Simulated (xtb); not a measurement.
C$_{3}$H$_{9}$O$_{2}$Si, charge -1, singlet, from a rough starting geometry (a state made from the parent by changing its charge); GFN2-xTB in xtb.

xtb was given this input:
```
$ xtb mol.xyz --gfn 2 --chrg -1 --opt vtight --json

# file mol.xyz
15

C      2.26898496     0.05205410     0.03557639
O      1.08129282    -0.52792372    -0.21121517
Si    -0.30075444     0.01045519     0.56280158
C     -0.95404144     1.33989745    -0.64727214
C     -1.50969025    -1.48489578     0.20690310
O     -0.04733305     0.41809143     1.99575278
H      2.27468263     0.51960120     1.04919503
H      3.08914683    -0.74227282     0.07038057
H      2.46524513     0.81830617    -0.68195950
H     -1.95214176     1.62163820    -0.44121399
H     -0.94177801     1.01076589    -1.67091131
H     -0.38638608     2.33835923    -0.56049595
H     -1.80004428    -1.97427796     1.11692281
H     -2.44368225    -1.18177203    -0.36056124
H     -1.03596435    -2.25822462    -0.41735912
```

It wrote (shortened):

```
   ID    Z sym.   atoms
    1    6 C      1, 4, 5
    2    8 O      2, 6
    3   14 Si     3
    4    1 H      7-15

           -------------------------------------------------
          |                Calculation Setup                |
           -------------------------------------------------

           -------------------------------------------------
          |                 G F N 2 - x T B                 |
           -------------------------------------------------

          ...................................................
          :                      SETUP                      :
          :.................................................:
          :  # basis functions                  39          :
          :  # atomic orbitals                  38          :
          :  # shells                           22          :
          :  # electrons                        38          :
          :  max. iterations                   250          :
          :  Hamiltonian                  GFN2-xTB          :
          :  restarted?                      false          :
          :  GBSA solvation                  false          :
          :  PC potential                    false          :
          :  electronic temp.          300.0000000     K    :
          :  accuracy                    1.0000000          :
          :  -> integral cutoff          0.2500000E+02      :
          :  -> integral neglect         0.1000000E-07      :
          :  -> SCF convergence          0.1000000E-05 Eh   :
          :  -> wf. convergence          0.1000000E-03 e    :
          :  Broyden damping             0.4000000          :
          :  net charge                         -1          :
          :  unpaired electrons                  0          :
          ...................................................

 iter      E             dE          RMSdq      gap      omega  full diag
   1    -21.2697184 -0.212697E+02  0.677E+00    7.94       0.0  T
   2    -21.3638345 -0.941161E-01  0.587E+00    7.49       1.0  T
   3    -21.3683689 -0.453438E-02  0.377E+00    7.90       1.0  T
   4    -21.3509866  0.173823E-01  0.158E+00    7.40       1.0  T
   5    -21.3709156 -0.199290E-01  0.587E-01    7.80       1.0  T
   6    -21.3713162 -0.400610E-03  0.122E-01    7.90       1.0  T
   7    -21.3713993 -0.830483E-04  0.543E-02    7.88       1.0  T
   8    -21.3714001 -0.807232E-06  0.139E-02    7.88       1.9  T
   9    -21.3714002 -0.129754E-06  0.904E-03    7.88       2.9  T
  10    -21.3714005 -0.253272E-06  0.552E-03    7.88       4.7  T
  11    -21.3714005 -0.819117E-07  0.126E-03    7.88      20.6  T
  12    -21.3714005  0.759634E-09  0.506E-04    7.88      51.0  T
  13    -21.3714005 -0.123606E-08  0.166E-04    7.88     155.2  T

   *** convergence criteria satisfied after 13 iterations ***

         :::::::::::::::::::::::::::::::::::::::::::::::::::::
         ::                     SUMMARY                     ::
         :::::::::::::::::::::::::::::::::::::::::::::::::::::
         :: total energy             -21.152635800024 Eh    ::
         :: gradient norm              0.100147944553 Eh/a0 ::
         :: HOMO-LUMO gap              7.881233056213 eV    ::
         ::.................................................::
         :: SCC energy               -21.371368262711 Eh    ::
         :: -> isotropic ES            0.181461362240 Eh    ::
         :: -> anisotropic ES          0.016032233973 Eh    ::
         :: -> anisotropic XC         -0.005276903684 Eh    ::
         :: -> dispersion             -0.010354455614 Eh    ::
         :: repulsion energy           0.218732462687 Eh    ::
         :: add. restraining           0.000000000000 Eh    ::
         :: total charge              -1.000000000000 e     ::
         :::::::::::::::::::::::::::::::::::::::::::::::::::::

      -----------------------------------------------------------
     |                   =====================                   |
[...]
 * total energy  :   -21.1636357 Eh     change       -0.9471613E-05 Eh
 * total energy  :   -21.1636396 Eh     change       -0.3816344E-05 Eh
 * total energy  :   -21.1636421 Eh     change       -0.2543170E-05 Eh
 * total energy  :   -21.1636439 Eh     change       -0.1836130E-05 Eh
 * total energy  :   -21.1636458 Eh     change       -0.1837936E-05 Eh
 * total energy  :   -21.1636493 Eh     change       -0.3548296E-05 Eh
 * total energy  :   -21.1636551 Eh     change       -0.5752037E-05 Eh
 * total energy  :   -21.1636577 Eh     change       -0.2600453E-05 Eh
 * total energy  :   -21.1636584 Eh     change       -0.7213534E-06 Eh
 * total energy  :   -21.1636584 Eh     change       -0.4351353E-07 Eh
 * total energy  :   -21.1636587 Eh     change       -0.2575543E-06 Eh
 * total energy  :   -21.1636588 Eh     change       -0.9987555E-07 Eh
   *** GEOMETRY OPTIMIZATION CONVERGED AFTER 40 ITERATIONS ***
         :: total energy             -21.163658806718 Eh    ::
[...]
        27                          0.3447709               9.3817
        28                          0.3659969               9.9593
        29                          0.3703077              10.0766
        30                          0.3772198              10.2647
       ...                                ...                  ...
        38                          1.1431599              31.1070
      -------------------------------------------------------------
                  HL-Gap            0.2940659 Eh            8.0019 eV
             Fermi-level           -0.0319075 Eh           -0.8682 eV

     #   Z          covCN         q      C6AA      α(0)
     1   6 C        3.738     0.083    19.280     6.265
     2   8 O        1.619    -0.450    21.856     6.310
     3  14 Si       3.394     0.520   106.832    20.378
     4   6 C        3.643    -0.180    24.430     7.106
     5   6 C        3.647    -0.179    24.384     7.096
     6   8 O        0.771    -0.565    25.312     6.743
     7   1 H        0.924     0.003     3.013     2.715
     8   1 H        0.923    -0.016     3.353     2.863
     9   1 H        0.923    -0.024     3.500     2.926
    10   1 H        0.925    -0.037     3.777     3.039
    11   1 H        0.925    -0.024     3.508     2.929
    12   1 H        0.925    -0.035     3.747     3.027
    13   1 H        0.925    -0.030     3.644     2.985
    14   1 H        0.925    -0.046     3.988     3.123
    15   1 H        0.925    -0.021     3.444     2.902

 Mol. C6AA /au·bohr⁶  :       2580.408594
 Mol. C8AA /au·bohr⁸  :      69485.760948
 Mol. α(0) /au        :         80.406837

Wiberg/Mayer (AO) data.
largest (>0.10) Wiberg bond orders for each atom

 ---------------------------------------------------------------------------
     #   Z sym  total        # sym  WBO       # sym  WBO       # sym  WBO
 ---------------------------------------------------------------------------
     1   6 C    3.980 --     2 O    1.057     7 H    0.986     9 H    0.979
                             8 H    0.979
     2   8 O    2.076 --     1 C    1.057     3 Si   0.856
     3  14 Si   4.262 --     6 O    1.911     2 O    0.856     4 C    0.792
                             5 C    0.788
     4   6 C    3.934 --    10 H    1.008    12 H    1.005    11 H    1.001
                             3 Si   0.792
     5   6 C    3.940 --    14 H    1.014    13 H    1.008    15 H    1.003
                             3 Si   0.788
     6   8 O    2.063 --     3 Si   1.911
     7   1 H    1.000 --     1 C    0.986
     8   1 H    1.000 --     1 C    0.979
     9   1 H    0.999 --     1 C    0.979
    10   1 H    0.999 --     4 C    1.008
    11   1 H    0.999 --     4 C    1.001
    12   1 H    0.999 --     4 C    1.005
    13   1 H    0.999 --     5 C    1.008
    14   1 H    0.998 --     5 C    1.014
    15   1 H    1.000 --     5 C    1.003
 ---------------------------------------------------------------------------

Topologies differ in total number of bonds
Writing topology from bond orders to xtbtopo.mol

molecular dipole:
                 x           y           z       tot (Debye)
 q only:        0.487       0.003      -1.110
   full:        0.471      -0.143      -1.954       5.123
molecular quadrupole (traceless):
                xx          xy          yy          xz          yz          zz
 q only:        1.926       0.275       0.901       0.915      -1.068      -2.828
  q+dip:        2.354       0.572       2.501       1.996      -2.544      -4.854
   full:        5.068       1.262       2.636       1.821      -3.590      -7.703

optimized geometry written to: xtbopt.xyz

           -------------------------------------------------
          | TOTAL ENERGY              -21.163658806718 Eh   |
          | GRADIENT NORM               0.000099585063 Eh/α |
          | HOMO-LUMO GAP               8.001940009152 eV   |
           -------------------------------------------------

normal termination of xtb
```
